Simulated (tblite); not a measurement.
Calculated harmonic vibrations of the isolated species, GFN2-xTB (tblite), most abundant isotopes, no scaling. Against measured fundamentals such values can be off by several per cent, at times by over 20. One conformer each. Open shells enter through the occupations alone, without spin polarisation, and single modes of such species can be off by tens of per cent. Thermal functions are those of the rigid rotor and harmonic oscillator, without mixing of conformers.

Question: Order these by their ideal-gas entropy at 298.15 K and 1 bar, highest first (cal/(mol K)).
A. `CC(=O)/C=C(/[O-])CC#N`
B. `[CH2]C#Cc1scc(n1)C` [radical]
C. `[O]C1CCCC1` [radical]
D. `O[C@@H]1[CH]CCC1` [radical]

Answer: B (99.5), A (97.2), D (79.0), C (78.2).

```json
{"SMILES": "[CH2]C#Cc1nc(C)cs1", "atoms": "15", "mass (u)": "136.02", "symmetry number": "1", "modes under 300 cm⁻¹": "7", "ZPE (kcal/mol)": "65.0", "S translation (cal/(mol K))": "40.7", "S rotation": "29.6", "S vibration": "27.8", "S spin": "1.4", "S": "99.5", "Cp": "36.3"}
{"SMILES": "CC(=O)/C=C(/[O-])CC#N", "atoms": "15", "mass (u)": "124.04", "symmetry number": "1", "modes under 300 cm⁻¹": "6", "ZPE (kcal/mol)": "66.7", "S translation (cal/(mol K))": "40.4", "S rotation": "29.3", "S vibration": "27.6", "S spin": "0.0", "S": "97.2", "Cp": "34.4"}
{"SMILES": "O[C@@H]1[CH]CCC1", "atoms": "15", "mass (u)": "85.07", "symmetry number": "1", "modes under 300 cm⁻¹": "3", "ZPE (kcal/mol)": "79.9", "S translation (cal/(mol K))": "39.3", "S rotation": "26.3", "S vibration": "12.1", "S spin": "1.4", "S": "79.0", "Cp": "25.7"}
{"SMILES": "[O]C1CCCC1", "atoms": "15", "mass (u)": "85.07", "symmetry number": "1", "modes under 300 cm⁻¹": "2", "ZPE (kcal/mol)": "80.2", "S translation (cal/(mol K))": "39.3", "S rotation": "26.3", "S vibration": "11.3", "S spin": "1.4", "S": "78.2", "Cp": "24.3"}
```

Entropies and Cp are for 298.15 K and 1 bar.

Time and hardware: 3 of the runs behind this (GFN2-xTB harmonic vibrations; inputs of 15 atoms) took 0.25 to 0.93 s of wall time each, on one thread of Arm Neoverse V2 or Intel Xeon Platinum 8259CL. The hosts were shared with other jobs, which can slow a run.
